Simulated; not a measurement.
Compare A (`C=[CH][AlH][NH2]`) with its isomer B (`CC#[N+][AlH3-]`).

Isolated molecules relaxed with PBE0-D4/def2-TZVP; ΔE leaves out vibrations. CCSD(T)/CBS adds triple-zeta CCSD(T) − MP2 to the extrapolated MP2 energy (def2 sets, frozen cores). DFT in def2-TZVPP. One conformer a species, not always the lowest.

Which is lower in electronic energy at CCSD(T)/CBS, and by how much? (Best estimate.)

The calculation gave: A, by 22.2 kcal/mol.

Give E(B) − E(A) in kcal/mol with HF/def2-TZVPP, PBE0-D4, B2PLYP, BLYP-D4, ωB97M-V, r2SCAN-D4, LDA (SPW92). (Estimate.)

The program gave: HF/def2-TZVPP 15.1, PBE0-D4 22.4, B2PLYP 19.2, BLYP-D4 18.7, ωB97M-V 21.6, r2SCAN-D4 21.3, LDA (SPW92) 23.8. None reverses the order clearly.

Does the order hold for the free energy at 298.15 K (harmonic terms from PBE0-D4)? (Estimate.)

Computed: Yes: G(B) − G(A) = +18.0 kcal/mol, for one conformer each. Modes under 60 cm⁻¹, often nearly free rotors, make the harmonic entropy too high.

Largest T1 diagnostic: 0.012.

From BLYP to BHLYP (50 % exact exchange), in def2-TZVPP and without D4, E(B) − E(A) moves by +2.9 kcal/mol. At CCSD(T), def2-SVP lies −10.6 kcal/mol from the extrapolated value and def2-TZVPP −2.7 kcal/mol.

Wall times of runs on species here (10 atoms): BLYP-D4/def2-TZVPP single point (2 runs), 1.8 to 2.5 s each; PBE0-D4/def2-TZVP vibrational analysis (2 runs), 1.7 to 2.6 min each. They ran on 2 threads of AMD EPYC 7R13 or Arm Neoverse V1. The hosts were shared with other jobs. The program was a development build.
